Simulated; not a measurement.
Reaction (substitution at a C–Al bond): `C[CH2][Al]([F])[Br]` + `C[O][GeH]([OH])[O]C` → `CC[O][GeH]([O]C)[O]C` + `[F][AlH][Br]`

Calculated with an electronic-structure code (gas phase, PBE0-D4/def2-TZVP geometries, no zero-point term in ΔE). CCSD(T)/CBS adds triple-zeta CCSD(T) − MP2 to the extrapolated MP2 energy (def2 sets, frozen cores). For Br, Ge outer-core shells are correlated without core-valence functions, which leaves a few kJ/mol of doubt a bond. Scalar relativity is left out up to krypton. One conformer a species, not always the lowest.

| species | SCS-MP2/def2-QZVPP energy (Eh) |
| --- | --- |
| `C[CH2][Al]([F])[Br]` | -2993.99365 |
| `C[O][GeH]([OH])[O]C` | -2382.20802 |
| `CC[O][GeH]([O]C)[O]C` | -2460.66395 |
| `[F][AlH][Br]` | -2915.50764 |

(1) Work out ΔE.

Largest T1 diagnostic among the species: 0.012.

## Answers

(1) ΔE = (-2460.66395) + (-2915.50764) − (-2993.99365) − (-2382.20802) = 0.03008 Eh = +79.0 kJ/mol. CCSD(T)/CBS gives +80.9 kJ/mol.

In def2-TZVPP, CCSD(T) changes the Hartree–Fock value by +13.9 kJ/mol (the triples alone add +0.9 kJ/mol) and MP2 changes it by +20.9 kJ/mol.

Wall-clock times of runs on species here: PBE0-D4/def2-TZVP vibrational analysis (2 runs), 14 s to 2.6 min each. They ran on 2 to 4 threads of Arm Neoverse V2 (where recorded). Some shared hosts; development build.
